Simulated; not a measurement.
Calculated with an electronic-structure code (gas phase, PBE0-D4/def2-TZVP geometries, no zero-point term in ΔE). CBS: MP2 limit from def2 TZ/QZ plus the TZ coupled-cluster correction, frozen cores. Functionals use def2-TZVPP. B3LYP here is the variant with VWN-RPA as its local correlation; programs differ in this. Each species was taken in one conformer, which may not be the lowest.

`FCBCF` + `F[C@H]1O[C@@H]1Cl` → `FCBCl` + `FC[C@@H]1O[C@H]1F`  (formal exchange of groups at a B–C bond)

| level | ΔE (kcal/mol) | difference from CCSD(T)/CBS |
| --- | --- | --- |
| PBE-D4 | -27.3 | 3.1 |
| r2SCAN-D4 | -28.7 | 1.7 |
| PBE0-D4 | -28.9 | 1.5 |
| B3LYP-D4 | -28.5 | 1.9 |
| ωB97X-V | -29.1 | 1.3 |
| ωB97M-V | -29.1 | 1.3 |
| B2PLYP | -29.7 | 0.7 |
| PBE | -27.3 | 3.1 |
| r2SCAN | -28.7 | 1.7 |
| PBE0 | -28.9 | 1.5 |
| B3LYP | -28.4 | 2.0 |
| HF/def2-TZVPP | -32.0 | -1.6 |
| MP2/def2-TZVPP | -31.5 | -1.1 |
| SCS-MP2/def2-TZVPP | -31.1 | -0.7 |
| CCSD/def2-TZVPP | -31.1 | -0.7 |
| CCSD(T)/def2-TZVPP | -30.9 | -0.5 |
| HF/def2-QZVPP | -31.9 | -1.5 |
| MP2/def2-QZVPP | -31.2 | -0.8 |
| SCS-MP2/def2-QZVPP | -30.8 | -0.4 |
| HF/CBS(def2) | -31.8 | -1.4 |
| MP2/CBS(def2) | -30.9 | -0.5 |
| CCSD/CBS(def2) | -30.5 | -0.1 |
| CCSD(T)/CBS | -30.4 | 0 |

Largest T1 diagnostic among the species: 0.012.

From PBE to PBE0 (25 % exact exchange), in def2-TZVPP and without D4, ΔE moves by −1.6 kcal/mol.

CCSD(T)/CBS has its own doubt, a few kJ/mol and more with outer-core shells, so smaller differences from it don't rank the levels.

Wall times of runs on species here (7 to 10 atoms): PBE-D4/def2-TZVPP single point (4 runs), 1.6 to 2.4 s each; r2SCAN-D4/def2-TZVPP single point (4 runs), 2.9 to 4.7 s each; MP2/def2-QZVPP single point (4 runs), 12 to 32 s each; PBE0-D4/def2-TZVP vibrational analysis (3 runs), 77 to 95 s each. They ran on 2 to 4 threads of various Arm Neoverse and Intel Xeon processors. The hosts were shared, and the program was a development build.
